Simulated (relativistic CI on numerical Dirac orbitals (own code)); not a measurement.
**Level scheme of Og⁵⁸⁺**

Computed by Dirac-Coulomb-Breit CI, orbitals from a KLI potential per configuration, model QED (radiative potential, 1s self-energy scaled to tabulated hydrogen-like ionisation energies up to Z = 110 and extrapolated), unscaled Slater integrals (own radial code, finite nucleus).

Configuration list (outside the closed core [Ar] 3d10 4s2): 4p6.4d10.4f14, 4p6.4d10.4f13.5s, 4p6.4d10.4f12.5s2, 4p6.4d10.4f13.5p, 4p6.4d10.4f12.5s.5p, 4p6.4d9.4f14.5s, 4p6.4d9.4f13.5s2, 4p6.4d10.4f13.5d, 4p6.4d10.4f12.5s.5d, 4p6.4d10.4f12.5p2, 4p6.4d9.4f13.5s.5p, 4p6.4d9.4f14.5p, 4p6.4d10.4f13.5f, 4p6.4d10.4f12.5p.5d, 4p6.4d8.4f14.5s2, 4p6.4d10.4f13.6s, 4p6.4d9.4f13.5s.5d, 4p6.4d10.4f13.5g, 4p6.4d9.4f13.5p2, 4p5.4d10.4f13.5s2, 4p6.4d9.4f14.5d, 4p6.4d10.4f12.5d2, 4p6.4d10.4f13.6p, 4p6.4d8.4f14.5s.5p, 4p5.4d10.4f14.5s, 4p6.4d9.4f13.5p.5d, 4p6.4d10.4f13.6d, 4p5.4d10.4f13.5s.5p, 4p6.4d9.4f14.5f, 4p6.4d8.4f14.5s.5d, 4p6.4d8.4f14.5p2, 4p6.4d10.4f13.6f, 4p5.4d9.4f14.5s2, 4p6.4d9.4f14.6s, 4p6.4d9.4f13.5d2, 4p6.4d10.4f13.7s. Levels of other configurations are missing.

| No. | Configuration | Term | J | E (Ry) | % | Next component (%) | Landé g | Lifetime (s) |
| --- | --- | --- | --- | --- | --- | --- | --- | --- |
| 1 | 4p6.4d10.4f14 | 1S | 0 | 0.0000 | 100 |  |  |  |
| 2 | 4p6.4d10.4f13.5s | 3F° | 4 | 33.3275 | 100 |  | 1.240 |  |
| 3 | 4p6.4d10.4f13.5s | 1F° | 3 | 33.4351 | 54 | 45 3F° | 1.026 |  |
| 4 | 4p6.4d10.4f13.5s | 3F° | 2 | 37.0632 | 100 |  | 0.653 | 9.79e-07 |
| 5 | 4p6.4d10.4f13.5s | 3F° | 3 | 37.1498 | 54 | 45 1F° | 1.034 | 9.34e-07 |
| 6 | 4p6.4d10.4f13.5p | 3D | 3 | 42.6521 | 55 | 29 3F | 1.194 | 1.03e-11 |
| 7 | 4p6.4d10.4f13.5p | 3G | 4 | 42.7242 | 42 | 33 1G | 1.071 | 1.00e-11 |
| 8 | 4p6.4d10.4f13.5p | 3G | 3 | 46.3938 | 74 | 19 1F | 0.812 | 1.01e-11 |
| 9 | 4p6.4d10.4f13.5p | 3F | 2 | 46.5622 | 44 | 33 1D | 0.879 | 9.72e-12 |
| 10 | 4p6.4d10.4f12.5s2 | 3H | 6 | 67.6531 | 91 | 9 1I | 1.141 |  |
| 11 | 4p6.4d10.4f12.5s2 | 3F | 4 | 67.8154 | 60 | 36 1G | 1.132 | 1.50e-08 |
| 12 | 4p6.4d10.4f12.5s2 | 1D | 2 | 68.4884 | 52 | 31 3P | 1.091 | 1.29e-08 |
| 13 | 4p6.4d10.4f12.5s2 | 3P | 0 | 69.5935 | 53 | 47 1S |  |  |
| 14 | 4p6.4d10.4f12.5s2 | 3H | 5 | 71.3083 | 100 |  | 1.022 | 5.98e-07 |
| 15 | 4p6.4d10.4f12.5s2 | 1G | 4 | 71.5279 | 39 | 37 3F | 1.032 | 3.18e-08 |
| 16 | 4p6.4d10.4f12.5s2 | 3F | 3 | 71.5909 | 100 |  | 1.072 | 5.13e-08 |
| 17 | 4p6.4d10.4f12.5s2 | 3P | 2 | 72.1769 | 57 | 37 3F | 1.149 | 4.14e-08 |
| 18 | 4p6.4d10.4f12.5s2 | 1I | 6 | 72.2732 | 91 | 9 3H | 1.003 |  |
| 19 | 4p6.4d10.4f12.5s2 | 3P | 1 | 72.5760 | 100 |  | 1.490 | 9.80e-07 |
| 20 | 4p6.4d10.4f13.5p | 1D | 2 | 72.5767 | 52 | 40 3D | 1.047 | 2.04e-13 |
| 21 | 4p6.4d10.4f13.5p | 3G | 5 | 72.6871 | 100 |  | 1.190 | 1.36e-13 |
| 22 | 4p6.4d10.4f13.5p | 1F | 3 | 72.7922 | 41 | 39 3D | 1.137 | 1.64e-13 |
| 23 | 4p6.4d10.4f13.5p | 3F | 4 | 73.0581 | 72 | 24 1G | 1.171 | 1.33e-13 |
| 24 | 4p6.4d10.4f12.5s2 | 3H | 4 | 75.1604 | 72 | 25 1G | 0.852 | 4.89e-08 |
| 25 | 4p6.4d10.4f12.5s2 | 3F | 2 | 75.7174 | 46 | 41 1D | 0.893 | 5.10e-08 |
| 26 | 4p6.4d10.4f12.5s.5p | 5G° | 6 | 75.9184 | 36 | 19 5H° | 1.184 | 6.45e-10 |
| 27 | 4p6.4d10.4f12.5s.5p | 3G° | 4 | 76.0974 | 22 | 20 3F° | 1.176 | 1.29e-09 |
| 28 | 4p6.4d10.4f13.5p | 3D | 1 | 76.2219 | 99 | 1 4p6.4d9.4f14.5s 3D | 0.483 | 1.54e-13 |
| 29 | 4p6.4d9.4f14.5s | 3D | 3 | 76.3393 | 83 | 8 4p6.4d10.4f13.5p 1F | 1.261 | 1.45e-13 |
| 30 | 4p6.4d10.4f13.5p | 3F | 2 | 76.4671 | 34 | 21 4p6.4d9.4f14.5s 1D | 0.929 | 1.39e-13 |
| 31 | 4p6.4d10.4f13.5p | 3G | 4 | 76.5051 | 54 | 42 1G | 1.027 | 1.36e-13 |
| 32 | 4p6.4d10.4f12.5s.5p | 3I° | 7 | 76.5706 | 47 | 26 5H° | 1.169 | 2.14e-11 |
| 33 | 4p6.4d10.4f12.5s.5p | 3H° | 6 | 76.6384 | 28 | 23 3I° | 1.104 | 2.22e-11 |
| 34 | 4p6.4d10.4f12.5s.5p | 3G° | 5 | 76.6461 | 41 | 21 3H° | 1.110 | 2.14e-11 |
| 35 | 4p6.4d10.4f12.5s.5p | 3G° | 5 | 76.7472 | 39 | 16 5F° | 1.176 | 2.14e-11 |
| 36 | 4p6.4d10.4f12.5s.5p | 3D° | 2 | 76.7826 | 27 | 25 3F° | 1.129 | 4.70e-09 |
| 37 | 4p6.4d10.4f12.5s.5p | 3F° | 4 | 76.7850 | 26 | 21 1G° | 1.099 | 2.18e-11 |
| 38 | 4p6.4d10.4f12.5s.5p | 3D° | 3 | 76.7914 | 25 | 24 3F° | 1.077 | 2.14e-11 |
| 39 | 4p6.4d9.4f14.5s | 1D | 2 | 76.8015 | 35 | 24 4p6.4d10.4f13.5p 3D | 0.996 | 1.15e-13 |
| 40 | 4p6.4d10.4f13.5p | 3F | 3 | 76.8383 | 45 | 19 3G | 1.040 | 1.21e-13 |
| 41 | 4p6.4d10.4f12.5s2 | 1S | 0 | 77.0840 | 53 | 47 3P |  | 3.20e-07 |
| 42 | 4p6.4d10.4f12.5s.5p | 3D° | 3 | 77.4385 | 28 | 26 3F° | 1.180 | 2.13e-11 |
| 43 | 4p6.4d10.4f12.5s.5p | 3D° | 1 | 77.4423 | 39 | 21 3P° | 0.949 | 2.14e-11 |
| 44 | 4p6.4d10.4f12.5s.5p | 3F° | 2 | 77.4460 | 25 | 23 1D° | 1.092 | 2.15e-11 |
| 45 | 4p6.4d10.4f12.5s.5p | 3P° | 0 | 77.8906 | 64 | 31 5D° |  | 1.28e-07 |
| 46 | 4p6.4d10.4f12.5s.5p | 3P° | 1 | 78.5459 | 42 | 18 1P° | 1.357 | 2.07e-11 |
| 47 | 4p6.4d10.4f12.5s.5p | 5I° | 5 | 79.6224 | 27 | 21 5H° | 1.015 | 1.28e-09 |
| 48 | 4p6.4d10.4f12.5s.5p | 3G° | 4 | 79.8124 | 24 | 16 3H° | 1.030 | 3.54e-10 |
| 49 | 4p6.4d10.4f12.5s.5p | 5G° | 3 | 79.8804 | 29 | 24 5F° | 1.082 | 5.09e-10 |
| 50 | 4p6.4d10.4f12.5s.5p | 3I° | 6 | 80.2448 | 30 | 30 5I° | 1.069 | 2.21e-11 |
| 51 | 4p6.4d10.4f12.5s.5p | 3H° | 5 | 80.3006 | 28 | 22 3I° | 1.035 | 2.09e-11 |
| 52 | 4p6.4d10.4f12.5s.5p | 3G° | 4 | 80.3679 | 29 | 20 3H° | 0.970 | 2.11e-11 |
| 53 | 4p6.4d10.4f12.5s.5p | 3D° | 2 | 80.3840 | 22 | 21 5F° | 1.133 | 6.83e-11 |
| 54 | 4p6.4d10.4f12.5s.5p | 3G° | 5 | 80.5018 | 29 | 20 3H° | 1.095 | 2.13e-11 |
| 55 | 4p6.4d10.4f12.5s.5p | 1G° | 4 | 80.5201 | 21 | 20 3F° | 1.025 | 2.08e-11 |
| 56 | 4p6.4d10.4f12.5s.5p | 3F° | 3 | 80.5631 | 27 | 27 3G° | 1.008 | 2.13e-11 |
| 57 | 4p6.4d10.4f12.5s.5p | 5G° | 4 | 80.5863 | 29 | 25 3G° | 1.153 | 2.12e-11 |
| 58 | 4p6.4d10.4f12.5s.5p | 3G° | 3 | 80.6061 | 26 | 19 3F° | 1.033 | 2.03e-11 |
| 59 | 4p6.4d10.4f12.5s.5p | 3K° | 6 | 80.6163 | 38 | 31 3I° | 0.993 | 4.50e-10 |
| 60 | 4p6.4d10.4f12.5s.5p | 3F° | 2 | 80.7072 | 29 | 24 3D° | 1.056 | 2.91e-11 |
| 61 | 4p6.4d10.4f12.5s.5p | 5D° | 1 | 80.8146 | 43 | 27 5P° | 1.615 | 1.37e-10 |
| 62 | 4p6.4d10.4f12.5s.5p | 3D° | 3 | 81.1723 | 30 | 20 5D° | 1.211 | 2.08e-11 |
| 63 | 4p6.4d10.4f12.5s.5p | 3D° | 2 | 81.1789 | 25 | 15 3P° | 1.123 | 2.07e-11 |
| 64 | 4p6.4d10.4f12.5s.5p | 3K° | 7 | 81.2187 | 37 | 30 3I° | 1.049 | 2.11e-11 |
| 65 | 4p6.4d10.4f12.5s.5p | 3P° | 1 | 81.2367 | 33 | 21 3D° | 1.103 | 2.36e-11 |
| 66 | 4p6.4d10.4f12.5s.5p | 3H° | 6 | 81.2675 | 38 | 28 1I° | 1.024 | 2.12e-11 |
| 67 | 4p6.4d10.4f12.5s.5p | 3I° | 5 | 81.3244 | 35 | 30 1H° | 0.951 | 1.95e-11 |
| 68 | 4p6.4d10.4f12.5s.5p | 3P° | 0 | 81.5586 | 49 | 28 5D° |  | 2.12e-11 |
| 69 | 4p6.4d10.4f12.5s.5p | 5D° | 2 | 81.5862 | 35 | 27 3P° | 1.414 | 2.03e-11 |
| 70 | 4p6.4d10.4f12.5s.5p | 3D° | 1 | 81.5965 | 46 | 21 5P° | 1.236 | 2.20e-11 |

Energies count from the lowest computed level; ° marks odd parity; lifetimes are radiative, by E1, M1, E2, M2 decay to levels of this space only; some are left blank where a channel outside the calculation adds to the decay or the decay crosses a small, uncertain gap.

The mean weight of the leading LS term, summed over parents, in these 70 levels is 49 %, and that of the leading jj configuration (from the same eigenvectors) 98 %, so jj coupling describes them better and the LS labels are nominal.

At this charge energies of transitions that change n are usually good to better than 1 %, and those within a shell (Δn = 0) to a few per cent.

LS names give the leading component of a level, which can be under half, so a name can repeat, a term be missing and a line seem to break the LS rules.

The calculation behind this took 11 s of wall time on one thread (processor not recorded).
